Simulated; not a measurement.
Isolated molecules relaxed with PBE0-D4/def2-TZVP; ΔE leaves out vibrations. CCSD(T)/CBS adds triple-zeta CCSD(T) − MP2 to the extrapolated MP2 energy (def2 sets, frozen cores). This one scheme is used for every species. Functionals use def2-TZVPP. B3LYP here is the variant with VWN-RPA as its local correlation; programs differ in this. One conformer a species, not always the lowest.

Consider the redistribution: `C[O][Al]([OH])[O][SiH3]` + `[OH][Al]([F])[Cl]` → `C[O][Al]([OH])[Cl]` + `[OH][Al]([F])[O][SiH3]`.

```csv
level,ΔE (kJ/mol),difference from CCSD(T)/CBS
LDA (SPW92),-2.4,-0.2
revPBE-D4,-1.1,1.1
BLYP-D4,-1.5,0.7
r2SCANh-D4,-2.0,0.2
r2SCAN0-D4,-2.1,0.1
BHLYP-D4,-2.2,0.0
CAM-B3LYP-D4,-1.9,0.3
B2PLYP,-2.5,-0.3
BLYP,-1.9,0.3
B3LYP,-2.2,0.0
CCSD(T)/def2-SVP,-0.6,1.6
SCS-MP2/def2-TZVPP,-2.9,-0.7
CCSD/def2-TZVPP,-2.3,-0.1
CCSD(T)/def2-TZVPP,-2.3,-0.1
MP2/CBS(def2),-3.0,-0.8
CCSD/CBS(def2),-2.3,-0.1
CCSD(T)/CBS,-2.2,0
```

Largest T1 diagnostic among the species: 0.012.

Leaving LDA and LC-ωPBE aside and taking each functional with its dispersion term where it has one, the values, not all of them listed here, spread over 1.7 kJ/mol, from PBE-QIDH to B97M-V.

CCSD(T)/CBS has its own doubt, a few kJ/mol and more with outer-core shells, so smaller differences from it don't rank the levels.

Wall times of runs on species here: PBE0-D4/def2-TZVP vibrational analysis (4 runs), 35 to 93 s each. They ran on 2 to 4 threads of various AMD EPYC, Arm Neoverse and Intel Xeon processors, plus one NVIDIA H100 GPU for one of the runs. Shared hosts and GPUs; development build.
